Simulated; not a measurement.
Reactions of BBrClHS (`SB(Cl)Br`).

Program: an electronic-structure code. Geometries: PBE0-D4/def2-TZVP. ΔE: electronic, gas phase. CBS: MP2 limit from def2 TZ/QZ plus the TZ coupled-cluster correction, frozen cores. This one scheme is used for every species. DFT in def2-TZVPP. For Br, Ge outer-core shells are correlated without core-valence functions, which leaves a few kJ/mol of doubt a bond. Scalar relativity is left out up to krypton. Each species was taken in one conformer, which may not be the lowest.

| reaction | ωB97M-V (eV) | HF/CBS(def2) (eV) | CCSD(T)/CBS(def2) (eV) |
| --- | --- | --- | --- |
| `SB(Cl)Br` + `NC=C=O` → `NB(Cl)Br` + `O=C=CS` | -1.07 | -1.17 | -1.03 |
| `SB(Cl)Br` + `FBO[SiH3]` → `[SiH3]OB(S)Cl` + `FBBr` | 0.12 | 0.08 | 0.14 |
| `SB(Cl)Br` + `CC#[C][GeH3]` → `CC#CB(S)Cl` + `[GeH3][Br]` | -0.50 | -0.64 | -0.42 |
| `SB(Cl)Br` + `CC(C)(F)F` → `FB(Cl)Br` + `CC(C)(F)S` | -0.38 | -0.38 | -0.40 |
| `SB(Cl)Br` + `Cl[SiH](Cl)Cl` → `ClB(Cl)Br` + `S[SiH](Cl)Cl` | 0.34 | 0.37 | 0.35 |
| `SB(Cl)Br` + H₂S → `SB(S)Cl` + HBr | 0.03 | 0.05 | 0.05 |
| `SB(Cl)Br` + `CO[SiH](O)C=O` → `O=CB(S)Cl` + `CO[SiH](O)Br` | -0.48 | -0.53 | -0.47 |
| `SB(Cl)Br` + `C[SiH](S)Cl` → `SB(S)Cl` + `C[SiH](Cl)Br` | -0.35 | -0.40 | -0.34 |
| `SB(Cl)Br` + `CBS` → `CB(Cl)Br` + `SBS` | -0.12 | -0.15 | -0.12 |
| `SB(Cl)Br` + H–F → `FB(S)Cl` + HBr | -0.69 | -0.90 | -0.55 |

Largest T1 diagnostic: 0.016, for `O=C=CS`.

Wall times of runs on species here (2 to 12 atoms): PBE0-D4/def2-TZVPP single point (29 runs), 0.15 to 5.5 s each; PBE0-D4/def2-TZVP vibrational analysis (24 runs), 1.2 s to 3.1 min each. They ran on 2 to 4 threads of various AMD EPYC, Arm Neoverse and Intel Xeon processors (where recorded). Some hosts were shared with other jobs. The program was a development build.
